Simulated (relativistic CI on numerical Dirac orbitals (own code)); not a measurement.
## Energy levels of Hs¹⁴⁺

Method of calculation: Dirac-Coulomb-Breit CI, KLI orbitals optimised for each configuration, model QED, unscaled Slater integrals (own radial code, finite nucleus).

CI space (outside the closed core [Xe] 4f14 5d10): 5f⁸6s²6p⁶, 5f⁹6s²6p⁵, 5f⁹6s6p⁶, 5f⁷6s²6p⁶7s, 5f⁹6p⁶7s. Levels of other configurations are missing.

| No. | Configuration | Term | J | E (cm⁻¹) | % | Next component (%) | jj configuration (%) |
| --- | --- | --- | --- | --- | --- | --- | --- |
| 1 | 5f⁹6s²6p⁵ | ⁷I | 9 | 0.0 | 55 | 33 ⁵K | 5f7/2^3 6p3/2^3 (76) |
| 2 | 5f⁹6s²6p⁵ | ⁵I | 8 | 14120.3 | 40 | 30 ⁷H | 5f7/2^3 6p3/2^3 (83) |
| 3 | 5f⁹6s²6p⁵ | ⁵G | 6 | 14424.3 | 45 | 24 ³H | 5f7/2^3 6p3/2^3 (80) |
| 4 | 5f⁹6s²6p⁵ | ⁵H | 7 | 15308.6 | 37 | 26 ⁷G | 5f7/2^3 6p3/2^3 (81) |
| 5 | 5f⁹6s²6p⁵ | ⁵G | 6 | 20335.4 | 34 | 17 ³H | 5f7/2^3 6p3/2^3 (77) |
| 6 | 5f⁹6s²6p⁵ | ⁵F | 5 | 20461.9 | 27 | 25 ³G | 5f7/2^3 6p3/2^3 (87) |
| 7 | 5f⁹6s²6p⁵ | ³D | 3 | 28527.5 | 33 | 19 ³F | 5f7/2^3 6p3/2^3 (85) |
| 8 | 5f⁹6s²6p⁵ | ⁵H | 7 | 29634.3 | 41 | 18 ³I | 5f7/2^3 6p3/2^3 (74) |
| 9 | 5f⁹6s²6p⁵ | ³F | 4 | 30642.6 | 23 | 18 ⁵F | 5f7/2^3 6p3/2^3 (82) |
| 10 | 5f⁹6s²6p⁵ | ³P | 2 | 32390.5 | 19 | 17 ³D | 5f7/2^3 6p3/2^3 (89) |
| 11 | 5f⁹6s²6p⁵ | ⁷I | 8 | 32800.1 | 63 | 14 ⁵K | 5f5/2^5 5f7/2^4 6p3/2^3 (82) |
| 12 | 5f⁹6s²6p⁵ | ⁵F | 5 | 33044.0 | 27 | 18 ³G | 5f7/2^3 6p3/2^3 (69) |
| 13 | 5f⁹6s²6p⁵ | ⁵G | 6 | 34891.7 | 41 | 20 ³H | 5f7/2^3 6p3/2^3 (79) |
| 14 | 5f⁹6s²6p⁵ | ³F | 4 | 36045.5 | 31 | 16 ⁵D | 5f7/2^3 6p3/2^3 (76) |
| 15 | 5f⁹6s²6p⁵ | ³D | 1 | 36439.7 | 28 | 17 ¹P | 5f7/2^3 6p3/2^3 (87) |
| 16 | 5f⁹6s²6p⁵ | ³D | 3 | 36934.0 | 21 | 15 ⁵D | 5f7/2^3 6p3/2^3 (80) |
| 17 | 5f⁹6s²6p⁵ | ⁷G | 7 | 42740.8 | 37 | 17 ⁵I | 5f5/2^5 5f7/2^4 6p3/2^3 (76) |
| 18 | 5f⁹6s²6p⁵ | ⁷I | 9 | 42770.6 | 29 | 26 ³L | 5f5/2^5 5f7/2^4 6p3/2^3 (70) |
| 19 | 5f⁹6s²6p⁵ | ³F | 4 | 43237.1 | 19 | 18 ⁵D | 5f7/2^3 6p3/2^3 (61) |
| 20 | 5f⁹6s²6p⁵ | ⁷G | 6 | 44474.2 | 21 | 19 ⁵G | 5f5/2^5 5f7/2^4 6p3/2^3 (82) |
| 21 | 5f⁹6s²6p⁵ | ⁵G | 5 | 44569.1 | 40 | 24 ⁷G | 5f5/2^5 5f7/2^4 6p3/2^3 (84) |
| 22 | 5f⁹6s²6p⁵ | ³D | 1 | 45321.5 | 23 | 20 ⁵F | 5f7/2^3 6p3/2^3 (71) |
| 23 | 5f⁹6s²6p⁵ | ³G | 5 | 45417.8 | 24 | 23 ⁵F | 5f5/2^5 5f7/2^4 6p3/2^3 (49) |
| 24 | 5f⁹6s²6p⁵ | ⁷H | 7 | 47055.9 | 37 | 19 ⁵I | 5f5/2^5 5f7/2^4 6p3/2^3 (80) |
| 25 | 5f⁹6s²6p⁵ | ⁵F | 2 | 47151.9 | 23 | 18 ⁷G | 5f7/2^3 6p3/2^3 (58) |
| 26 | 5f⁹6s²6p⁵ | ⁷F | 6 | 49640.4 | 20 | 14 ⁵I | 5f5/2^5 5f7/2^4 6p3/2^3 (78) |
| 27 | 5f⁹6s²6p⁵ | ⁵L | 10 | 51706.1 | 54 | 26 ⁵M | 5f5/2^5 5f7/2^4 6p3/2^3 (95) |
| 28 | 5f⁹6s²6p⁵ | ⁵G | 4 | 51991.7 | 28 | 18 ⁵F | 5f5/2^5 5f7/2^4 6p3/2^3 (84) |
| 29 | 5f⁹6s²6p⁵ | ⁵M | 11 | 52092.8 | 56 | 24 ³N | 5f5/2^5 5f7/2^4 6p3/2^3 (93) |
| 30 | 5f⁹6s²6p⁵ | ⁵H | 5 | 52220.0 | 15 | 14 ³H | 5f5/2^5 5f7/2^4 6p3/2^3 (67) |
| 31 | 5f⁹6s²6p⁵ | ³D | 3 | 53363.0 | 18 | 15 ⁵F | 5f5/2^5 5f7/2^4 6p3/2^3 (43) |
| 32 | 5f⁹6s²6p⁵ | ³P | 0 | 53392.7 | 45 | 33 ⁵D | 5f7/2^3 6p3/2^3 (66) |
| 33 | 5f⁹6s²6p⁵ | ³K | 6 | 53581.0 | 18 | 16 ⁵G | 5f5/2^5 5f7/2^4 6p3/2^3 (69) |
| 34 | 5f⁹6s²6p⁵ | ⁷H | 8 | 54335.6 | 21 | 16 ³L | 5f5/2^5 5f7/2^4 6p3/2^3 (82) |
| 35 | 5f⁹6s²6p⁵ | ⁵F | 3 | 55030.2 | 18 | 12 ⁷D | 5f5/2^5 5f7/2^4 6p3/2^3 (70) |
| 36 | 5f⁹6s²6p⁵ | ⁵G | 3 | 55865.8 | 13 | 12 ⁷D | 5f5/2^5 5f7/2^4 6p3/2^3 (51) |
| 37 | 5f⁹6s²6p⁵ | ⁵D | 2 | 55916.6 | 19 | 18 ⁵F | 5f5/2^5 5f7/2^4 6p3/2^3 (89) |
| 38 | 5f⁹6s²6p⁵ | ⁷F | 4 | 56443.1 | 18 | 13 ³F | 5f5/2^5 5f7/2^4 6p3/2^3 (53) |
| 39 | 5f⁹6s²6p⁵ | ⁵P | 1 | 58285.5 | 24 | 20 ⁷D | 5f5/2^5 5f7/2^4 6p3/2^3 (87) |
| 40 | 5f⁹6s²6p⁵ | ⁵H | 7 | 58461.8 | 18 | 14 ⁵I | 5f5/2^5 5f7/2^4 6p3/2^3 (87) |
| 41 | 5f⁹6s²6p⁵ | ⁵F | 4 | 58862.9 | 30 | 18 ⁵D | 5f5/2^5 5f7/2^4 6p3/2^3 (78) |
| 42 | 5f⁹6s²6p⁵ | ⁵D | 2 | 59324.9 | 17 | 17 ³F | 5f5/2^5 5f7/2^4 6p3/2^3 (59) |
| 43 | 5f⁹6s²6p⁵ | ⁵D | 3 | 59758.9 | 15 | 15 ³G | 5f5/2^5 5f7/2^4 6p3/2^3 (62) |
| 44 | 5f⁹6s²6p⁵ | ⁷D | 5 | 62575.8 | 14 | 12 ³G | 5f5/2^5 5f7/2^4 6p3/2^3 (70) |
| 45 | 5f⁹6s²6p⁵ | ⁷G | 1 | 63032.6 | 23 | 19 ⁵F | 5f5/2^5 5f7/2^4 6p3/2^3 (72) |
| 46 | 5f⁹6s²6p⁵ | ³F | 4 | 64097.8 | 19 | 17 ⁵D | 5f5/2^5 5f7/2^4 6p3/2^3 (52) |
| 47 | 5f⁹6s²6p⁵ | ³L | 9 | 64446.9 | 26 | 23 ⁵K | 5f5/2^5 5f7/2^4 6p3/2^3 (94) |
| 48 | 5f⁹6s²6p⁵ | ⁵N | 12 | 64681.6 | 69 | 27 ³O | 5f5/2^5 5f7/2^4 6p3/2^3 (90) |
| 49 | 5f⁹6s²6p⁵ | ⁵F | 2 | 64799.2 | 29 | 22 ³D | 5f5/2^5 5f7/2^4 6p3/2^3 (76) |
| 50 | 5f⁹6s²6p⁵ | ⁵I | 8 | 64912.3 | 25 | 21 ³K | 5f5/2^5 5f7/2^4 6p3/2^3 (88) |
| 51 | 5f⁹6s²6p⁵ | ⁵G | 5 | 64967.7 | 33 | 22 ⁷H | 5f5/2^5 5f7/2^4 6p3/2^3 (80) |
| 52 | 5f⁹6s²6p⁵ | ⁵H | 6 | 65003.1 | 34 | 19 ⁵G | 5f5/2^5 5f7/2^4 6p3/2^3 (84) |
| 53 | 5f⁹6s²6p⁵ | ⁵D | 4 | 66286.4 | 21 | 15 ⁵H | 5f5/2^5 5f7/2^4 6p3/2^3 (77) |
| 54 | 5f⁹6s²6p⁵ | ⁵D | 3 | 66312.8 | 19 | 12 ³D | 5f5/2^5 5f7/2^4 6p3/2^3 (70) |
| 55 | 5f⁹6s²6p⁵ | ³I | 7 | 66897.0 | 29 | 19 ³K | 5f5/2^5 5f7/2^4 6p3/2^3 (96) |
| 56 | 5f⁹6s²6p⁵ | ³M | 10 | 67515.7 | 29 | 27 ⁵L | 5f5/2^5 5f7/2^4 6p3/2^3 (93) |
| 57 | 5f⁹6s²6p⁵ | ³F | 2 | 68093.7 | 18 | 11 ³P | 5f5/2^5 5f7/2^4 6p3/2^3 (54) |
| 58 | 5f⁹6s²6p⁵ | ³K | 8 | 68274.7 | 34 | 19 ³L | 5f5/2^5 5f7/2^4 6p3/2^3 (94) |
| 59 | 5f⁹6s²6p⁵ | ⁵M | 11 | 69318.7 | 45 | 39 ³N | 5f5/2^5 5f7/2^4 6p3/2^3 (95) |
| 60 | 5f⁹6s²6p⁵ | ⁵H | 6 | 69583.2 | 18 | 17 ³H | 5f5/2^5 5f7/2^4 6p3/2^3 (80) |
| 61 | 5f⁹6s²6p⁵ | ³H | 4 | 69895.3 | 22 | 15 ⁵I | 5f5/2^5 5f7/2^4 6p3/2^3 (68) |
| 62 | 5f⁹6s²6p⁵ | ³H | 5 | 70874.4 | 16 | 13 ³I | 5f5/2^5 5f7/2^4 6p3/2^3 (81) |
| 63 | 5f⁹6s²6p⁵ | ⁵P | 1 | 71029.7 | 23 | 21 ⁵F | 5f5/2^5 5f7/2^4 6p3/2^3 (79) |
| 64 | 5f⁹6s²6p⁵ | ³G | 5 | 72052.0 | 19 | 16 ³H | 5f5/2^5 5f7/2^4 6p3/2^3 (76) |
| 65 | 5f⁹6s²6p⁵ | ⁵P | 3 | 72622.1 | 24 | 12 ³F | 5f5/2^5 5f7/2^4 6p3/2^3 (74) |
| 66 | 5f⁹6s²6p⁵ | ³L | 9 | 72732.5 | 46 | 24 ⁵K | 5f5/2^5 5f7/2^4 6p3/2^3 (89) |
| 67 | 5f⁹6s²6p⁵ | ³M | 10 | 73064.7 | 43 | 31 ⁵L | 5f5/2^5 5f7/2^4 6p3/2^3 (95) |
| 68 | 5f⁹6s²6p⁵ | ⁵H | 7 | 73202.5 | 25 | 20 ³I | 5f5/2^5 5f7/2^4 6p3/2^3 (77) |
| 69 | 5f⁹6s²6p⁵ | ⁵H | 5 | 73907.8 | 17 | 15 ⁵G | 5f5/2^5 5f7/2^4 6p3/2^3 (80) |
| 70 | 5f⁹6s²6p⁵ | ³H | 4 | 74376.8 | 19 | 15 ³G | 5f5/2^5 5f7/2^4 6p3/2^3 (79) |

Energies count from the lowest computed level. Filled j subshells are mostly left out of the jj labels.

The mean weight of the leading LS term, summed over parents, in these 70 levels is 29 %, and that of the leading jj configuration (from the same eigenvectors) 77 %, so jj coupling describes them better and the LS labels are nominal.

At this charge energies of transitions that change n are usually good to better than 1 %, and those within a shell (Δn = 0) to a few per cent. Terms inside the open d or f shell come out 10 to 20 % too wide with unscaled integrals. Levels and lines within the n = 5 or 6 shells can be off by up to 10 % or somewhat more, and those that change n by about 2 %, since core polarisation is missing. The computed lowest level isn't the tabulated ground level, which NIST ASD gives as 5f8 7F6.

LS names give the leading component of a level, which can be under half, so a name can repeat, a term be missing and a line seem to break the LS rules.

The run behind this needed 2.9 s on one thread (processor not recorded).
